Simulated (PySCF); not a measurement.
One ligand Y is varied and pulled off as a radical: Cd(OH)1–Y. Gas-phase values, no solvent. One relaxed conformer stands for each flexible species; it need not be the lowest. Multiplicities are imposed; where one is given, others were not computed. Strings in code marks are SMILES.

A: Y = N(CH3)2 ([Cd(OH)(N(CH3)2)])
B: ligand removed as a radical ([Cd(OH)])
C: Y = Cl ([Cd(OH)(Cl)])
D: Y = Br ([Cd(OH)(Br)])
E: Y = OCH3 ([Cd(OH)(OCH3)])
F: Y = CH3 ([Cd(OH)(CH3)])

Order them by mean distance from the central atom to its bonded neighbours (lowest first) at the level TPSSh-D3(BJ)/def2-TZVP // TPSS-D3(BJ)/def2-SVP run with PySCF.

E (1.978 Å), A (1.997 Å), F (2.047 Å), B (2.074 Å), C (2.136 Å), D (2.200 Å)
